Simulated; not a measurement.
Reaction (redistribution): `NC[O][SbH2]` + `B[SiH2]CS` → `SC[SiH2][SbH2]` + `BOCN`

Computed with an electronic-structure code on PBE0-D4/def2-TZVP structures; ΔE is electronic, products minus reactants. CCSD(T)/CBS is the MP2 limit (def2-TZVPP, def2-QZVPP) plus CCSD(T) − MP2 in def2-TZVPP, frozen cores. Functionals use def2-TZVPP. def2 core potentials past Kr. For Sb outer-core shells are correlated without core-valence functions, which leaves a few kJ/mol of doubt a bond. One conformer a species, not always the lowest.

CCSD(T)/CBS gives -214.5 kJ/mol.

Question: Another level gave -215.9 kJ/mol. Which?
A. PBE0-D4/def2-TZVPP
B. PBE-D4/def2-TZVPP
C. MP2/def2-TZVPP
D. ωB97X-V/def2-TZVPP

Answer: B. PBE-D4 -215.9, MP2/def2-TZVPP -225.4, PBE0-D4 -220.5, ωB97X-V -208.8 kJ/mol.

Largest T1 diagnostic among the species: 0.014.

From PBE to PBE0 (25 % exact exchange), in def2-TZVPP and without D4, ΔE moves by −4.2 kJ/mol.

CCSD(T)/CBS has its own doubt, a few kJ/mol and more with outer-core shells, so smaller differences from it don't rank the levels.

Wall times of runs on species here (10 to 11 atoms): PBE-D4/def2-TZVPP single point (4 runs), 2.4 to 5 s each; CCSD(T)/def2-TZVPP single point (4 runs), 90 s to 10 min each. They ran on 2 to 4 threads of Arm Neoverse V1. The hosts were shared, so the times are rough. The program was a development build.
